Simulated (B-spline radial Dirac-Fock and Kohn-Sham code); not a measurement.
## No: non-radiative channels of the 3p3/2 vacancy

System: the No atom, 1s2 2s2 2p6 3s2 3p6 3d10 4s2 4p6 4d10 4f14 5s2 5p6 5d10 5f14 6s2 6p6 7s2.

Input file task.json (cfg lists n, l and occupation; rrms is the nuclear radius in fm):

```json
{"items": [{
  "Z": 102,
  "q": 0,
  "cfg": [[1, 0, 2], [2, 0, 2], [2, 1, 6], [3, 0, 2], [3, 1, 6], [3, 2, 10], [4, 0, 2], [4, 1, 6], [4, 2, 10], [4, 3, 14], [5, 0, 2], [5, 1, 6], [5, 2, 10], [5, 3, 14], [6, 0, 2], [6, 1, 6], [7, 0, 2]],
  "A": 259,
  "rrms": 5.8989,
  "do": ["binding", "quiet", "decay"],
  "holes": ["K", "L1", "L2", "L3", "M1", "M2", "M3", "M4", "M5", "N1", "N2", "N3", "N4", "N5", "N6", "N7"]
}]}
```

Launch: `python xray_run.py task.json out`

Level of theory: independent-particle rates on relativistic LDA orbitals of the hole state (multipoles up to L = 3, Coulomb Auger matrix elements, transition energies from Dirac-Fock); a radial atomic solver. Kinetic energies are configuration averages from the vacuum level; the two-hole energies are estimated from single-hole states.

```
transition  kinetic energy (eV)  width (meV)  share (%)
   M3-M5N6                268.8         3060       24.8
   M3-M5N7                292.1         3710       30.0
   M3-M5O1                444.6          360        2.9
   M3-M5O2                533.2          401        3.2
   M3-M5O3                644.9          349        2.8
   M3-M5O7                943.8          243        2.0
   M3-N3N5               3128.0          286        2.3
   M3-N3N6               3551.9          226        1.8
   M3-N3N7               3573.4          256        2.1
   M3-N6N7               4397.8          276        2.2
```

Coster-Kronig rates are the weakest part of this model and often come out 1.5 to 2.5 times too large. The listed channels hold 74 % of the non-radiative rate. Summed by principal shells, of 12.4 eV in all: MMN 55.2 %, MNN 18.3 %, MMO 18.2 %, MNO 5.5 %, MMP 1.8 %, MOO 0.4 %.

Values without a named source are computed, but for edge energies of neutral atoms, which are taken from tables.
